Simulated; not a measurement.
Question: All-electron atom: neutral mendelevium in [Rn] 5f13 7s1 7p1 (not the ground configuration). Method: Dirac Kohn-Sham, BLYP, spin-unpolarised, spherical densities, finite nucleus; open shells fill j = l - 1/2 first; Fermi nuclear charge, rms radius 5.89 fm (estimated from 0.836 A^(1/3) + 0.57 fm); computed with a radial shooting solver on a logarithmic mesh with Libxc functionals. Some entries of the table are withheld. Estimate them.

orbital  occ.  eigenvalue (eV)  <1/r> (bohr^-1)
1s1/2       2        -145775.9            146.4
2s1/2       2        -28243.41            37.90
2p1/2       2        -27371.46            37.99
2p3/2       4        -21211.79            25.42
3s1/2       2        -7332.941            13.61
3p1/2       2              (1)            13.55
3p3/2       4              (2)            10.21
3d3/2       4        -4823.803            10.11
3d5/2       6        -4546.720            9.510
4s1/2       2        -1963.468            5.839
4p1/2       2        -1771.168            5.737
4p3/2       4        -1374.837            4.593
4d3/2       4        -1071.287            4.421
4d5/2       6        -1001.341            4.209
4f5/2       6        -601.2550            3.973
4f7/2       8        -581.7086            3.894
5s1/2       2        -452.1999            2.657
5p1/2       2        -372.0046            2.547
5p3/2       4        -268.3761            2.106
5d3/2       4              (3)            1.886
5d5/2       6              (4)            1.799
6s1/2       2         -62.4691            1.097
6p1/2       2         -38.6136           0.9704
6p3/2       4         -23.1039           0.7710
5f5/2       6          -7.5467            1.265
5f7/2       7          -5.4083            1.218
7s1/2       1          -4.8510           0.3404
7p1/2       1          -1.7996           0.2444
7p3/2       0          -1.0963           0.1934

Answer: 
(1) 3p1/2 eigenvalue (eV): -6923.021
(2) 3p3/2 eigenvalue (eV): -5469.520
(3) 5d3/2 eigenvalue (eV): -151.0174
(4) 5d5/2 eigenvalue (eV): -135.7570

Timing: the run behind this took 0.17 s of wall time on one thread (processor not recorded).
